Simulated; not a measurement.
Reaction (ligand exchange at the Se–C bond): `C[Se]CC=S` + `[AsH3]` → `C[Se][AsH2]` + `CC=S`

Program: an electronic-structure code. Geometries: PBE0-D4/def2-TZVP. ΔE: electronic, gas phase. CBS: MP2 limit from def2 TZ/QZ plus the TZ coupled-cluster correction, frozen cores. DFT in def2-TZVPP. For As, Se outer-core shells are correlated without core-valence functions, which leaves a few kJ/mol of doubt a bond. Scalar relativity is left out up to krypton. Each species was taken in one conformer, which may not be the lowest.

Problem. Is it downhill or uphill in electronic energy at CCSD(T)/CBS, and by how much? (An estimate is asked.)

Solution. The program gave: Downhill: ΔE = -60.3 kJ/mol.

Problem. What do these levels give: r2SCAN-D4, ωB97X-V, PBE, CCSD/def2-TZVPP, MP2/def2-QZVPP, MP2/CBS(def2)? (An estimate is asked.)

Solution. The program gave: r2SCAN-D4 -60.8, ωB97X-V -63.5, PBE -64.1, CCSD/def2-TZVPP -61.2, MP2/def2-QZVPP -56.4, MP2/CBS(def2) -57.6 kJ/mol.

Largest T1 diagnostic among the species: 0.016.

The D4 term adds +7.6 kJ/mol with B3LYP and +4.4 kJ/mol with PBE0; it sums over pairs of atoms, weighted by their polarisabilities, and B3LYP, whose exchange is more repulsive, gets the larger term. From PBE to PBE0 (25 % exact exchange), in def2-TZVPP and without D4, ΔE moves by −3.8 kJ/mol.

B3LYP here is the variant with VWN-RPA as its local correlation; programs differ in this.

Wall times of runs on species here (4 to 11 atoms): PBE0-D4/def2-TZVPP single point (4 runs), 0.35 to 4.8 s each on 2 to 4 threads; CCSD(T)/def2-QZVPP single point, 2.5 min on 2 threads. They ran on Arm Neoverse V1 or Intel Xeon Platinum 8488C (where recorded). Some hosts were shared with other jobs. The program was a development build.
